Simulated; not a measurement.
`[SiH3][Zn][Cl]` + H–F → `[F][Zn][Cl]` + SiH₄ at 298.15 K and 1 bar (cleavage of the Zn–Si bond).

Program: an electronic-structure code. Geometries: PBE0-D4/def2-TZVP. ΔE: electronic, gas phase. CBS: MP2 limit from def2 TZ/QZ plus the TZ coupled-cluster correction, frozen cores. This one scheme is used for every species. Scalar relativity is left out up to krypton.

| species | CCSD(T)/CBS energy (Eh) | H − E (kJ/mol) | S (J/(mol·K)) |
| --- | --- | --- | --- |
| `[SiH3][Zn][Cl]` | -2529.09474 | 84.7 | 313.8 |
| H–F | -100.39570 | 33.5 | 173.6 |
| `[F][Zn][Cl]` | -2338.03728 | 21.5 | 270.7 |
| SiH₄ | -291.46306 | 92.1 | 204.8 |

H − E and S are ideal-gas, rigid-rotor, harmonic terms from PBE0-D4/def2-TZVP. 1 Eh = 2625.50 kJ/mol, R = 8.31446 J/(mol·K).

Q: By hand: ΔE, ΔH, ΔS and ΔG.

A: ΔE = (-2338.03728) + (-291.46306) − (-2529.09474) − (-100.39570) = -0.00990 Eh = -26.0 kJ/mol. Δ(H − E) = 21.5 + 92.1 − 84.7 − 33.5 = -4.6, so ΔH = -30.6 kJ/mol. ΔS = 270.7 + 204.8 − 313.8 − 173.6 = -11.9 J/(mol·K). ΔG = -30.6 − 298.15 × (-11.9)/1000 = -27.1 kJ/mol.

Q: By hand: the equilibrium constant, and the temperature at which ΔG would vanish if ΔH and ΔS stayed fixed.

A: log₁₀ K = −ΔG/(RT ln 10) = 4.7. ΔG = 0 at ΔH/ΔS = 2571 K, far beyond where these terms or the molecules hold.

The number of gas molecules stays the same, so ΔS is small and ΔH decides. A doubt of 5 kJ/mol in ΔE shifts log₁₀ K by 0.9 here. These are equilibria of isolated gas molecules and say nothing of rates. Largest T1 diagnostic: 0.016 (customary marks: 0.02 for closed shells, 0.045 for open ones).

Wall times of runs on species here (2 to 6 atoms): PBE0-D4/def2-TZVP relaxation (4 runs), 0.76 to 12 s each; PBE0-D4/def2-TZVP vibrational analysis (4 runs), 1.2 to 77 s each. They ran on 2 to 4 threads of Arm Neoverse V1 or Arm Neoverse V2 (where recorded). Some hosts were shared with other jobs. The program was a development build.
